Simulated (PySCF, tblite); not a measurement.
Isomers of C7H10N (doublet state), one GFN2-xTB conformer each. Single-point energies are computed at B3LYP/pcH-1 (PySCF, gas phase, no added dispersion term), electronic only. GFN2-xTB treats the open shell by occupation alone, and not every SCF solution was tested for stability.

```csv
SMILES,GFN2-xTB relative energy (kcal/mol)
CC1=C[C]=C[C@@H]1CN,44.2
[H]/N=C1\C[CH]C=C[C@@H]1C,1.4
CN[C@@H]1[C]2[C@H]3[C@@H]1C[C@@H]23,54.5
C#CC1CC[N]CC1,29.4
C=C(C)[C@H]1C[C]=NC1,30.5
C=N[C@@H]1[CH]C[C@@H]2C[C@@H]21,23.4
CN[C]1[C@@H]2[C@@H]3C[C@H]1[C@@H]32,36.3
NCC1=C[CH]CC=C1,0.0
```

Conformers: `[CH3:1][C:2]1=[CH:3][C:4]=[CH:5][C@@H:6]1[CH2:7][NH2:8]` (doublet state) with C5–C6–C7–N8 176°, C6–C7–N8–H 177° and -63°; `[H]/[N:8]=[C:7]1/[C@@H:2]([CH3:1])[CH:3]=[CH:4][CH:5][CH2:6]1` (doublet state) with C1–C2–C3–C4 99°, C3–C4–C5–C6 -1°, C4–C5–C6–C7 23°, C5–C6–C7–N8 134°; `[CH3:1][NH:2][C@@H:3]1[C:4]2[C@H:5]3[C@@H:6]1[CH2:7][C@@H:8]23` (doublet state) with C1–N2–C3–C4 -101°; `[CH:1]#[C:2][CH:3]1[CH2:4][CH2:5][N:6][CH2:7][CH2:8]1` (doublet state) with C2–C3–C4–C5 67°, C3–C4–C5–N6 55°, C4–C5–N6–C7 -56°, C5–N6–C7–C8 56°; `[CH2:1]=[C:2]([CH3:3])[C@H:4]1[CH2:5][C:6]=[N:7][CH2:8]1` (doublet state) with C1–C2–C4–C5 129°; `[CH2:1]=[N:2][C@@H:3]1[CH:4][CH2:5][C@@H:6]2[CH2:7][C@H:8]12` (doublet state) with C1–N2–C3–C4 -106°; `[CH3:1][NH:2][C:3]1[C@@H:4]2[C@@H:5]3[CH2:6][C@H:7]1[C@H:8]23` (doublet state) with C1–N2–C3–C4 175°; `[NH2:1][CH2:2][C:3]1=[CH:4][CH:5][CH2:6][CH:7]=[CH:8]1` (doublet state) with H–N1–C2–C3 -59° and 59°, N1–C2–C3–C4 -90°.

**Question.** What does B3LYP/pcH-1 give for the same structures?

**Answer.** 
```json
{"SMILES": "NCC1=C[CH]CC=C1", "B3LYP/pcH-1 E (Eh)": "-327.48336", "B3LYP/pcH-1 (kcal/mol)": "0.0", "GFN2-xTB (kcal/mol)": "0.0", "point group": "near Cs"}
{"SMILES": "[H]/N=C1\\C[CH]C=C[C@@H]1C", "B3LYP/pcH-1 E (Eh)": "-327.47918", "B3LYP/pcH-1 (kcal/mol)": "2.6", "GFN2-xTB (kcal/mol)": "1.4", "point group": "C1"}
{"SMILES": "C=C(C)[C@H]1C[C]=NC1", "B3LYP/pcH-1 E (Eh)": "-327.42812", "B3LYP/pcH-1 (kcal/mol)": "34.7", "GFN2-xTB (kcal/mol)": "30.5", "point group": "C1"}
{"SMILES": "C=N[C@@H]1[CH]C[C@@H]2C[C@@H]21", "B3LYP/pcH-1 E (Eh)": "-327.41969", "B3LYP/pcH-1 (kcal/mol)": "39.9", "GFN2-xTB (kcal/mol)": "23.4", "point group": "C1"}
{"SMILES": "CC1=C[C]=C[C@@H]1CN", "B3LYP/pcH-1 E (Eh)": "-327.41356", "B3LYP/pcH-1 (kcal/mol)": "43.8", "GFN2-xTB (kcal/mol)": "44.2", "point group": "C1"}
{"SMILES": "C#CC1CC[N]CC1", "B3LYP/pcH-1 E (Eh)": "-327.41258", "B3LYP/pcH-1 (kcal/mol)": "44.4", "GFN2-xTB (kcal/mol)": "29.4", "point group": "Cs"}
{"SMILES": "CN[C]1[C@@H]2[C@@H]3C[C@H]1[C@@H]32", "B3LYP/pcH-1 E (Eh)": "-327.37170", "B3LYP/pcH-1 (kcal/mol)": "70.1", "GFN2-xTB (kcal/mol)": "36.3", "point group": "C1"}
{"SMILES": "CN[C@@H]1[C]2[C@H]3[C@@H]1C[C@@H]23", "B3LYP/pcH-1 E (Eh)": "-327.34278", "B3LYP/pcH-1 (kcal/mol)": "88.2", "GFN2-xTB (kcal/mol)": "54.5", "point group": "C1"}
```

Both levels put the same isomer lowest; measured from each level's own lowest isomer, the values differ by up to 33.8 kcal/mol (CN[C]1[C@@H]2[C@@H]3C[C@H]1[C@@H]32: 36.3 against 70.1). As drawn, the highest has a three-membered ring and a four-membered ring, which the lowest lacks. Neighbours under 5.0 kcal/mol apart (NCC1=C[CH]CC=C1 and [H]/N=C1\C[CH]C=C[C@@H]1C; C=N[C@@H]1[CH]C[C@@H]2C[C@@H]21 and CC1=C[C]=C[C@@H]1CN; CC1=C[C]=C[C@@H]1CN and C#CC1CC[N]CC1) can change places with a better method, another conformer or zero-point energy.

**Question.** What happens when harmonic zero-point energies from GFN2-xTB frequencies are added?

**Answer.** 
```json
{"SMILES": "NCC1=C[CH]CC=C1", "ZPE (kcal/mol)": "94.5", "electronic (kcal/mol)": "0.0", "with ZPE (kcal/mol)": "0.0"}
{"SMILES": "[H]/N=C1\\C[CH]C=C[C@@H]1C", "ZPE (kcal/mol)": "94.3", "electronic (kcal/mol)": "2.6", "with ZPE (kcal/mol)": "2.4"}
{"SMILES": "C=C(C)[C@H]1C[C]=NC1", "ZPE (kcal/mol)": "94.3", "electronic (kcal/mol)": "34.7", "with ZPE (kcal/mol)": "34.4"}
{"SMILES": "C=N[C@@H]1[CH]C[C@@H]2C[C@@H]21", "ZPE (kcal/mol)": "93.3", "electronic (kcal/mol)": "39.9", "with ZPE (kcal/mol)": "38.8"}
{"SMILES": "CC1=C[C]=C[C@@H]1CN", "ZPE (kcal/mol)": "94.2", "electronic (kcal/mol)": "43.8", "with ZPE (kcal/mol)": "43.5"}
{"SMILES": "C#CC1CC[N]CC1", "ZPE (kcal/mol)": "94.0", "electronic (kcal/mol)": "44.4", "with ZPE (kcal/mol)": "43.9"}
{"SMILES": "CN[C]1[C@@H]2[C@@H]3C[C@H]1[C@@H]32", "ZPE (kcal/mol)": "95.2", "electronic (kcal/mol)": "70.1", "with ZPE (kcal/mol)": "70.7"}
{"SMILES": "CN[C@@H]1[C]2[C@H]3[C@@H]1C[C@@H]23", "ZPE (kcal/mol)": "95.5", "electronic (kcal/mol)": "88.2", "with ZPE (kcal/mol)": "89.2"}
```

The zero-point energies span 2.2 kcal/mol. The order is unchanged.

**Question.** As an exercise, what shares would exp(−E/RT) give at 298.15 K from these electronic energies alone (no entropy, no degeneracies)?

**Answer.** RT = 0.592 kcal/mol: NCC1=C[CH]CC=C1 98.8 %, [H]/N=C1\C[CH]C=C[C@@H]1C 1.2 %, C=C(C)[C@H]1C[C]=NC1 under 0.1 %, C=N[C@@H]1[CH]C[C@@H]2C[C@@H]21 under 0.1 %, CC1=C[C]=C[C@@H]1CN under 0.1 %, C#CC1CC[N]CC1 under 0.1 %, CN[C]1[C@@H]2[C@@H]3C[C@H]1[C@@H]32 under 0.1 %, CN[C@@H]1[C]2[C@H]3[C@@H]1C[C@@H]23 under 0.1 %.

Wall time of the runs with 18 atoms in the input: PySCF (8 runs), 68 s to 1.7 min each. They ran on one thread of Arm Neoverse V1 or Arm Neoverse V2. The times give a sense of scale. The hosts were shared with other jobs, which can slow a run.
